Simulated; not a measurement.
Reactions of `CSC[CH2][AlH2]`.

Isolated molecules relaxed with PBE0-D4/def2-TZVP; ΔE leaves out vibrations. CBS: MP2 limit from def2 TZ/QZ plus the TZ coupled-cluster correction, frozen cores. This one scheme is used for every species. def2 core potentials past Kr. For I outer-core shells are correlated without core-valence functions, which leaves a few kJ/mol of doubt a bond. One conformer a species, not always the lowest. Close contacts that the SMILES don't draw, and that count in the energies: Al···S 2.49 Å in `CSC[CH2][AlH2]`; H···Al 1.86 Å in `N[SiH2]B[CH2][AlH2]`; H···Al 1.95 Å in `BN([SiH3])[CH2][AlH2]`.

Task: Order these by ΔE at CCSD(T)/CBS, lowest first. (Best estimate.)
A. `CSC[CH2][AlH2]` + `N[SiH2]O[SiH3]` → `[AlH2][NH][SiH2]O[SiH3]` + `CCSC`
B. `CSC[CH2][AlH2]` + `B[SiH2]N` → `N[SiH2]B[CH2][AlH2]` + `CSC`
C. `CSC[CH2][AlH2]` + HI → `[AlH2][CH2]CI` + CH₃SH
D. `CSC[CH2][AlH2]` + `C#C[SiH2]CC` → `C#C[SiH2][AlH2]` + `CCCCSC`
E. `CSC[CH2][AlH2]` + `CC(C)N` → `CC(C)[NH][AlH2]` + `CCSC`
F. `CSC[CH2][AlH2]` + `BN[SiH3]` → `BN([SiH3])[CH2][AlH2]` + `CSC`
G. `CSC[CH2][AlH2]` + `OB1CC1` → `[AlH2][O]B1CC1` + `CCSC`
H. `CSC[CH2][AlH2]` + H₂O → `CSCO` + `[CH3][AlH2]`

Result: G (-113.9 kJ/mol), B (-87.4 kJ/mol), A (-76.7 kJ/mol), E (-67.4 kJ/mol), C (+37.0 kJ/mol), F (+56.1 kJ/mol), D (+64.5 kJ/mol), H (+74.3 kJ/mol).

Largest T1 diagnostic: 0.013, for `C#C[SiH2][AlH2]`.

Wall times of runs on species here (2 to 18 atoms): PBE0-D4/def2-TZVP relaxation (22 runs), 0.8 s to 2.5 min each on 2 to 4 threads, plus one NVIDIA H100 GPU for one of the runs; PBE0-D4/def2-TZVP vibrational analysis (15 runs), 0.8 s to 4.3 min each on 2 to 4 threads. They ran on various AMD EPYC, Arm Neoverse and Intel Xeon processors (where recorded). Some hosts and some GPUs were shared with other jobs. The program was a development build.
